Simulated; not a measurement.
Species: C$_{8}$H$_{6}$O$_{2}$S, SMILES `O=S1(=O)C=Cc2ccccc21` (charge 0, multiplicity 1).

### Question
Give a relaxed geometry from PBE0-D3(BJ)/def2-SVP.

### Answer
the end point of this relaxation (outside a Z-matrix the atoms follow the SMILES, hydrogens last).
Z-matrix (Å, degrees):
```
C
C 1 1.3809
H 2 1.0920 1 121.04
C 1 1.3989 2 122.99 3 -180.00
C 4 1.3922 1 118.97 2 0.00
H 5 1.0927 4 120.42 1 -180.00
C 5 1.3980 6 120.60 4 180.00
H 7 1.0922 5 119.48 6 0.00
C 7 1.3951 8 119.53 5 180.00
H 9 1.0921 7 119.83 8 0.00
C 4 1.4717 5 128.38 6 0.00
C 11 1.3385 4 114.54 5 -180.00
H 12 1.0897 11 129.39 4 -180.00
H 11 1.0923 12 123.86 13 0.00
S 12 1.7847 13 119.41 11 -180.00
O 15 1.4571 12 110.31 13 -67.34
O 15 1.4571 16 119.86 12 -129.73
```
